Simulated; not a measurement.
Consider the substitution at a C–S bond: `SC1C[SiH2]1` + NH₃ → `NC1C[SiH2]1` + H₂S.

Gas-phase electronic energies from the program, PBE0-D4/def2-TZVP geometries. CCSD(T)/CBS adds triple-zeta CCSD(T) − MP2 to the extrapolated MP2 energy (def2 sets, frozen cores). This one scheme is used for every species. Functionals use def2-TZVPP. One conformer a species, not always the lowest.

```json
{"level": "LC-ωPBE", "ΔE (kcal/mol)": "6.2"}
{"level": "MP2/CBS(def2)", "ΔE (kcal/mol)": "9.4"}
```

Question: What does CCSD(T)/CBS give? (An estimate is asked.)

Answer: the program gave: +7.7 kcal/mol. The listed levels differ from it by -1.5, 1.7 kcal/mol.

Largest T1 diagnostic among the species: 0.012.

At CCSD(T), def2-SVP lies −5.1 kcal/mol from the extrapolated value and def2-TZVPP −1.0 kcal/mol. Leaving LDA and LC-ωPBE aside and taking each functional with its dispersion term where it has one, the values, not all of them listed here, spread over 1.5 kcal/mol, from CAM-B3LYP-D4 to PBE-QIDH. LDA lies −1.3 kcal/mol from PBE without D4. In def2-TZVPP, CCSD(T) changes the Hartree–Fock value by +1.4 kcal/mol (the triples alone add +0.5 kcal/mol) and MP2 changes it by +3.0 kcal/mol.

CCSD(T)/CBS has its own doubt, a few kJ/mol and more with outer-core shells, so smaller differences from it don't rank the levels.

Wall-clock times of runs on species here (3 to 11 atoms): PBE0-D4/def2-TZVPP single point (4 runs), 0.25 to 4.4 s each; PBE0-D4/def2-TZVP vibrational analysis (4 runs), 2.9 s to 3.2 min each. They ran on 2 threads of various AMD EPYC and Arm Neoverse processors (where recorded). Some hosts were shared, and the program was a development build.
